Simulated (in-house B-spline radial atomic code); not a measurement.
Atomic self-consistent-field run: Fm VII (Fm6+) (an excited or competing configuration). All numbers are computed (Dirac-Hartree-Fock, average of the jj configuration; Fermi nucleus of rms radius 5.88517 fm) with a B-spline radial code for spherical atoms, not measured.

In the input, a minus or plus after the letter marks the j = l - 1/2 or j = l + 1/2 subshell.

Command:
```bash
python run_scf.py task.json out
```
Settings (nuclear radius in fm, mass in u):
```
Z                100
configuration    1s2 2s2 2p6 3s2 3p6 3d10 4s2 4p6 4d10 4f14 5s2 5p6 5d-4 5d+5 5f-6 5f+2 6s2 6p6 9s1
hamiltonian      dirac
method           hf
spin_polarised   False
nucleus          fermi
rms_radius       5.88517
atomic_mass      257.09511
speed_of_light   137.035999084
```

Output (hartree, bohr):
```
 radial grid: 78 intervals, B-splines of order 8, outer radius 55.0746 bohr

 iter        energy (Eh)    residual
    1      -34814.274450    2.42e+00
    2      -34840.739131    6.24e-01
    3      -34847.815796    2.18e-01
    4      -34848.408230    7.60e-02
    5      -34848.475148    2.14e-02
    6      -34848.482845    5.66e-03
    7      -34848.483628    4.00e-04
    8      -34848.483634    1.25e-04
    9      -34848.483634    4.59e-06
   10      -34848.483634    6.43e-07

 total energy                    -34848.48363
 kinetic                           44823.8385
 electron-nucleus                 -91610.0351
 electron-electron                 11937.7129

 first-order corrections (not in the total)
   Gaunt                            57.2393
   retardation                      -5.9663
   frequency dependence             -1.5083
   self-energy                      49.2318
   Uehling                         -14.0857
   Wichmann-Kroll                    0.8181
   recoil                            0.0403

 orbital      occ     eigenvalue          <r>       <r^2>       <1/r>       r_max    small
 1s1/2      2.000     -5260.4025    0.0120051 0.000205097     143.397    0.006923  1.55e-01
 2s1/2      2.000     -1025.9408    0.0494636  0.00297535     37.0058     0.04252  3.72e-02
 2p1/2      2.000      -991.5826    0.0395665  0.00201049     37.0011     0.02957  3.74e-02
 2p3/2      4.000      -776.5306    0.0509125  0.00316343     25.1065     0.03957  3.05e-02
 3s1/2      2.000      -272.1836     0.129294   0.0193107      13.322      0.1206  1.29e-02
 3p1/2      2.000      -256.4641     0.120912   0.0172081     13.2317      0.1111  1.29e-02
 3p3/2      4.000      -205.3615     0.141116    0.023198     10.0842      0.1306  1.09e-02
 3d3/2      4.000      -181.1211     0.121271   0.0172713     9.96524     0.09991  1.07e-02
 3d5/2      6.000      -171.3130     0.127076   0.0188374     9.38989       0.105  1.02e-02
 4s1/2      2.000       -77.3939     0.278947   0.0879854     5.70303      0.2675  4.83e-03
 4p1/2      2.000       -70.0698     0.276031   0.0868717     5.59578      0.2628  4.73e-03
 4p3/2      4.000       -56.0226     0.313481    0.111683     4.54668      0.2991  4.00e-03
 4d3/2      4.000       -44.5096     0.307428     0.10888     4.36693       0.286  3.76e-03
 4d5/2      6.000       -41.9699     0.318607    0.116709     4.15975      0.2964  3.58e-03
 4f5/2      6.000       -26.8373     0.301021     0.10516     3.91785      0.2474  3.22e-03
 4f7/2      8.000       -26.0726     0.306709    0.109018     3.83615      0.2522  3.14e-03
 5s1/2      2.000       -21.4625     0.568537    0.361114     2.57072      0.5449  1.65e-03
 5p1/2      2.000       -18.4270     0.586365    0.385851     2.45655      0.5564  1.54e-03
 5p3/2      4.000       -14.6131     0.660318    0.488788     2.07591       0.626  1.28e-03
 5d3/2      4.000       -10.1749     0.719775    0.586701     1.85936      0.6626  1.07e-03
 5d5/2      5.000        -9.3373     0.742449    0.624012     1.79014      0.6837  1.02e-03
 5f5/2      6.000        -4.2927      0.92165    0.985484     1.39908      0.7827  6.55e-04
 5f7/2      2.000        -4.0816     0.946223     1.04054     1.36253      0.7987  6.27e-04
 6s1/2      2.000        -6.1118       1.1856     1.56254     1.14457       1.114  4.64e-04
 6p1/2      2.000        -5.0049      1.26416     1.78161     1.06783        1.18  4.18e-04
 6p3/2      4.000        -4.1481      1.44286     2.31342    0.901454       1.343  3.20e-04
 9s1/2      1.000        -0.8506      6.23995     43.1548    0.214432       6.642  3.61e-05
```

Time taken, with all properties: 1.9 s on 1 thread of Arm Neoverse V1, with other jobs on the host.

For the Dirac Hamiltonian the kinetic term is c α·p + (β - 1)c².
